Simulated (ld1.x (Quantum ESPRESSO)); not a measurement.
**Scattering properties, RRKJ potential for Mn (Z = 25)**

* Element: Mn
* Generator: ld1.x (Quantum ESPRESSO) 7.5
* Type: norm-conserving RRKJ (Kleinman–Bylander form)
* Functional: LDA (PZ)
* Relativity: fully relativistic
* Frozen core: [Ar]
* Valence charge: 7
* Reference configuration: 3d5 4s2 4p0
* Partial waves: 4p (bound, empty): rc 1.05 bohr; 3d (bound): rc 1.45 bohr; 4s (bound): rc 2.40 bohr
* Local potential: the s channel
* Core correction: a·sin(br)/r model core inside 0.50 bohr
* rho0: 0.02

Open shells are filled in proportion to 2j + 1 (rel_dist='average').

The phase is arctan(r·u′/u) with u = r·R(r), unwrapped; energies in Ry, scanned from -3 to 5 Ry. A pole is an energy at which the radial function vanishes at the test radius. The pseudo phase is shifted by a multiple of π to meet the all-electron one at the reference energy, and phase errors are pseudo minus all-electron; the curves can meet again beyond the range given. Levels narrower than the energy grid can be missing from the lists of poles.

```tsv
channel	radius (bohr)	reference energy (Ry)	poles, all-electron	poles, pseudo	unbroken range about the reference energy with phases within 0.05 rad	phase error 1 Ry above the reference energy (rad)
s	2.58	-0.39	1.72	1.57	below 2.6	-0.009
p1/2	2.58	-0.11	2.66	-0.62, 3.09	-0.5 to 0.4	+0.054
p3/2	2.58	-0.11	2.71	-0.73, 3.15	-0.6 to 0.5	+0.054
d3/2	2.58	-0.52	-0.36, 4.33	-0.36	below 0.4	+0.052
d5/2	2.58	-0.51	-0.35, 4.33	-0.34	below 0.5	+0.053
```

Note: ghost states, extra bound levels that the all-electron valence spectrum of the same l lacks: p3/2 at -10.1 eV, p1/2 at -8.7 eV. A true bound ghost makes a file unfit for plane-wave use. The 4p radius (1.05 bohr) lies inside the outermost node of the all-electron wave (1.16 bohr), which a nodeless pseudo-wave cannot match soundly.

Phases in the d5/2 channel:

```tsv
E (Ry)	all-electron	pseudo
-3.00	1.350	1.352
-2.52	1.330	1.333
-2.04	1.301	1.306
-1.56	1.256	1.262
-1.08	1.153	1.165
-0.60	-0.159	-0.140
-0.12	-1.750	-1.733
0.36	-1.914	-1.872
0.84	-2.097	-1.995
1.32	-2.494	-2.185
1.80	-3.455	-2.585
2.28	-4.179	-3.386
2.76	-4.446	-4.041
3.24	-4.571	-4.330
3.72	-4.646	-4.471
4.20	-4.699	-4.554
4.68	-4.744	-4.609
```

Time and hardware: the calculation behind this took 1.4 s of wall time on one thread (processor not recorded).
